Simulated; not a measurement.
Species: CH7AlN2O, charge 0, multiplicity 1. SMILES: C[O][Al]([NH2])[NH2]

Atoms: C1, O2, Al3, N4, N5, H6, H7, H8, H9, H10, H11, H12. Bonds: C1-O2, C1-H6, C1-H7, C1-H8, O2-Al3, Al3-N4, Al3-N5, N4-H9, N4-H10, N5-H11, N5-H12.

Optimised bond lengths (Å) and angles (degrees) at several levels: HF/def2-TZVP with the program; SVWN5/def2-TZVP with the program; PBE/def2-TZVP with the program; r2SCAN/def2-TZVP with the program; B3LYP-D3(BJ)/def2-TZVP with the program; PBE0/def2-TZVP with the program; wB97X-V/def2-TZVP with the program.

```csv
coordinate,HF/def2-TZVP,SVWN5/def2-TZVP,PBE/def2-TZVP,r2SCAN/def2-TZVP,B3LYP-D3(BJ)/def2-TZVP,PBE0/def2-TZVP,wB97X-V/def2-TZVP
C1-O2,1.381,1.386,1.407,(withheld),1.402,1.391,1.402
C1-H6,1.086,1.107,1.104,1.096,1.095,1.096,1.097
C1-H8,1.088,1.110,1.107,1.099,1.097,1.099,1.100
O2-Al3,1.668,1.686,1.706,1.691,1.691,1.687,1.692
Al3-N4,1.760,1.756,1.776,(withheld),1.766,1.763,1.767
Al3-N5,1.765,1.762,1.781,(withheld),1.771,1.768,1.772
N4-H9,0.994,1.016,1.014,1.007,1.006,1.005,1.007
N4-H10,0.994,1.017,1.014,1.007,1.007,1.006,1.008
O2-C1-H6,110.5,110.8,110.4,110.3,110.3,110.5,110.3
O2-C1-H7,110.4,110.7,110.2,110.1,110.1,110.4,110.1
```

Question: What belongs in the gaps?

Answer: 
- C1-O2, r2SCAN/def2-TZVP: 1.401
- Al3-N4, r2SCAN/def2-TZVP: 1.764
- Al3-N5, r2SCAN/def2-TZVP: 1.769
